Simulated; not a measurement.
All-electron atom: Rb+ in [Ar] 3d9 4s2 4p6 5p1 (not the ground configuration). All-electron calculation, Dirac Kohn-Sham, BP86, spin-unpolarised, spherical densities, point nucleus; open shells are shared between the two j in proportion to 2j + 1. Program: a radial shooting solver on a logarithmic mesh with Libxc functionals.

Unscreened Slater integrals over Kohn-Sham orbitals (hartree). Large and small components are both included. Empty in this configuration: 5s1/2.

| integral | value |
|---|---|
| F0(5p3/2,5p3/2) | 0.18456 |
| F2(5p3/2,5p3/2) | 0.10091 |
| F0(5p3/2,5p1/2) | 0.18581 |
| G2(5p3/2,5p1/2) | 0.10145 |
| F0(5p3/2,4p3/2) | 0.23480 |
| F2(5p3/2,4p3/2) | 0.049162 |
| G0(5p3/2,4p3/2) | 0.010495 |
| G2(5p3/2,4p3/2) | 0.013284 |
| F0(5p3/2,4p1/2) | 0.23520 |
| G2(5p3/2,4p1/2) | 0.013307 |
| F0(5p3/2,5s1/2) | 0.20206 |
| G1(5p3/2,5s1/2) | 0.12706 |
| F0(5p1/2,5p1/2) | 0.18709 |
| F0(5p1/2,4p3/2) | 0.23784 |
| G2(5p1/2,4p3/2) | 0.013365 |
| F0(5p1/2,4p1/2) | 0.23825 |
| G0(5p1/2,4p1/2) | 0.010550 |
| F0(5p1/2,5s1/2) | 0.20390 |
| G1(5p1/2,5s1/2) | 0.13047 |
| F0(4p3/2,4p3/2) | 0.56697 |
| F2(4p3/2,4p3/2) | 0.29766 |
| F0(4p3/2,4p1/2) | 0.57246 |
| G2(4p3/2,4p1/2) | 0.30021 |
| F0(4p3/2,5s1/2) | 0.28689 |
| G1(4p3/2,5s1/2) | 0.022068 |
| F0(4p1/2,4p1/2) | 0.57814 |
| F0(4p1/2,5s1/2) | 0.28751 |
| G1(4p1/2,5s1/2) | 0.021123 |
| F0(5s1/2,5s1/2) | 0.22902 |

Timing: the run behind this took 0.19 s of wall time on one thread of Arm Neoverse N1. The host was shared with other jobs, which can slow a run.
